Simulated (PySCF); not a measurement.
Si(Br)(Me)(OH)2 (CH₅BrO₂Si), SMILES C[Si](O)(O)Br. Atoms are numbered in the order given.

```xyz
10

C      2.1986    -0.0299    -0.5480
Si     0.3776     0.2478    -0.7249
O     -0.3250    -0.6320    -1.9433
O      0.1467     1.8584    -1.0032
Br    -0.6613    -0.3891     1.1844
H      2.6076     0.6069     0.2508
H      2.7084     0.2208    -1.4920
H      2.4102    -1.0810    -0.3015
H     -0.8832    -1.3736    -1.6825
H     -0.7493     2.1430    -1.2211
```

The structure is a stationary point at B3LYP-D3(BJ)/def2-SVP. The structure was generated by enumeration, and PubChem lists no compound with its InChIKey, so it may never have been made. One conformer was computed; it need not be the lowest.

These are B3LYP/def2-TZVP (PySCF) values and carry that method's errors.

Atomic charges (e):

```
atom  meta-Löwdin    IAO  Löwdin
----  -----------  -----  ------
C1              ?  -0.76   -0.43
Si2          1.31   1.42   -0.26
O3          -0.75  -0.80   -0.11
O4          -0.74  -0.79   -0.10
Br5             ?  -0.33    0.12
H6              ?   0.17    0.14
H7              ?   0.17    0.14
H8              ?   0.16    0.13
H9           0.36   0.38    0.18
H10          0.36   0.37    0.18
```

**Question.** What belongs in the gaps? (Estimate from the structure and the level; the computed values follow.)

**Answer.** 
- C1, meta-Löwdin: -0.62
- Br5, meta-Löwdin: -0.33
- H6, meta-Löwdin: 0.14
- H7, meta-Löwdin: 0.14
- H8, meta-Löwdin: 0.14

Computed Mayer and Wiberg (Löwdin basis) orders of the bonds:
```json
[
 {"bond": "C1–Si2", "Mayer": "1.00", "Wiberg": "1.20"},
 {"bond": "Si2–O3", "Mayer": "1.20", "Wiberg": "1.65"},
 {"bond": "Si2–O4", "Mayer": "1.23", "Wiberg": "1.67"},
 {"bond": "Si2–Br5", "Mayer": "1.05", "Wiberg": "1.61"},
 {"bond": "C1–H6", "Mayer": "0.94", "Wiberg": "0.89"},
 {"bond": "C1–H7", "Mayer": "0.94", "Wiberg": "0.89"},
 {"bond": "C1–H8", "Mayer": "0.95", "Wiberg": "0.90"},
 {"bond": "O3–H9", "Mayer": "0.87", "Wiberg": "1.01"},
 {"bond": "O4–H10", "Mayer": "0.88", "Wiberg": "1.01"}
]
```
